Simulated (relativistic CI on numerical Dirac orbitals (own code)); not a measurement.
**Sensitivity of the levels of Sg LXXXIX to α and to the nuclear radius**

Calculated at this level of theory: Dirac-Coulomb-Breit CI, separate exchange-only KLI orbitals for each configuration, derivatives by finite differences, unscaled Slater integrals, QED left out (own radial code, finite nucleus).

CI space (outside the closed core [Ne]): 3s²3p⁶, 3s²3p⁵3d, 3s²3p⁴3d², 3s3p⁶3d, 3p⁶3d², 3s3p⁵3d², 3s²3p⁴3d4s, 3s²3p⁵4s. Levels of other configurations are missing.

With x = (α/α₀)² − 1 an excitation energy changes as ω = ω₀ + qx; K = 2q/ω₀ is the relative enhancement. Terms are leading LS components, so labels can repeat. The field-shift factor is F = δν/δ⟨r²⟩ for the transition from the lowest level.

Lowest level 3s²3p⁶ ¹S0.

```
        Level  ω₀ (cm⁻¹)   q (cm⁻¹)      K  F (GHz/fm²)
3s²3p⁵3d ³P°0    3187351     365500  0.229          399
3s²3p⁵3d ³P°1    3349816     370500  0.221          413
3s²3p⁵3d ³F°3    3362786     332300  0.198          421
3s²3p⁵3d ³D°2    3425133     355400  0.208          414
3s²3p⁴3d² ⁵D0    6492362     765800  0.236          908
3s²3p⁵3d ³F°4    6583381  3.798e+06   1.15         1030
3s²3p⁴3d² ⁵D1    6615776     769900  0.233          897
3s²3p⁴3d² ³F3    6620732     736500  0.222          916
3s²3p⁵3d ¹D°2    6657339  3.825e+06   1.15          999
3s²3p⁴3d² ³F2    6665308     762100  0.229          894
3s²3p⁴3d² ³G4    6672861     714500  0.214          917
3s²3p⁵3d ³D°3    6796097  3.828e+06   1.13         1010
3s²3p⁴3d² ³F2    6848306     775700  0.227          884
```

At this charge energies of transitions that change n are usually good to better than 1 %, and those within a shell (Δn = 0) to a few per cent.
